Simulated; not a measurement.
Reactions of CH₈O₂SSi₂ (`CO[SiH2]S[SiH2]O`).

Gas-phase electronic energies from the program, PBE0-D4/def2-TZVP geometries. CCSD(T)/CBS adds triple-zeta CCSD(T) − MP2 to the extrapolated MP2 energy (def2 sets, frozen cores). This one scheme is used for every species. DFT in def2-TZVPP. B3LYP here is the variant with VWN-RPA as its local correlation; programs differ in this. No spin–orbit coupling; open shells (•) take unrestricted orbitals. For Br, Ge, Se outer-core shells are correlated without core-valence functions, which leaves a few kJ/mol of doubt a bond. Scalar relativity is left out up to krypton. Each species was taken in one conformer, which may not be the lowest.

```tsv
reaction	B3LYP-D4 (kJ/mol)	B2PLYP (kJ/mol)	CCSD(T)/CBS(def2) (kJ/mol)
`CO[SiH2]S[SiH2]O` + `O[SiH3]` → `CO[SiH2]O[SiH3]` + `O[SiH2]S`	-49	-56	-47
`CO[SiH2]S[SiH2]O` + `F[SiH2]S[SiH](F)F` → `CO[SiH2]S[SiH](F)F` + `O[SiH2]S[SiH2]F`	9	7	8
`CO[SiH2]S[SiH2]O` + `[OH][GeH3]` → `CO[SiH2][O][GeH3]` + `O[SiH2]S`	-43	-50	-43
`CO[SiH2]S[SiH2]O` + `[SiH3][AlH][Br]` → `O[SiH2]S[SiH2][SiH3]` + `C[O][AlH][Br]`	-27	-29	-26
`CO[SiH2]S[SiH2]O` + `N[SiH](O)O` → `O[SiH2]N[SiH](O)O` + `CO[SiH2]S`	7	3	8
`CO[SiH2]S[SiH2]O` + `C[SeH]` → `CO[SiH2][Se]C` + `O[SiH2]S`	14	10	11
`CO[SiH2]S[SiH2]O` + `F[SiH2][GeH3]` → `CO[SiH2]S[SiH2]F` + `O[SiH2][GeH3]`	16	15	16
`CO[SiH2]S[SiH2]O` + H–F → `CO[SiH2]S[SiH2]F` + H₂O	-28	-29	-26
`CO[SiH2]S[SiH2]O` + `[SiH3][S][GeH3]` → `CO[SiH2]S[SiH3]` + `O[SiH2][S][GeH3]`	11	9	9
`CO[SiH2]S[SiH2]O` → `O[SiH2][S]`• + `CO[SiH2]`•	387	384	414
```

Largest T1 diagnostic: 0.015, for `CO[SiH2]`•.

Wall times of runs on species here (2 to 14 atoms): PBE0-D4/def2-TZVPP single point (27 runs), 0.15 to 8.5 s each on 2 to 4 threads, plus one NVIDIA H100 GPU for 6 of the runs; PBE0-D4/def2-TZVP vibrational analysis (19 runs), 0.8 s to 3.7 min each on 2 to 4 threads, plus one NVIDIA H100 GPU for one of the runs. They ran on various AMD EPYC, Arm Neoverse and Intel Xeon processors (where recorded). Some hosts and some GPUs were shared, and the program was a development build.
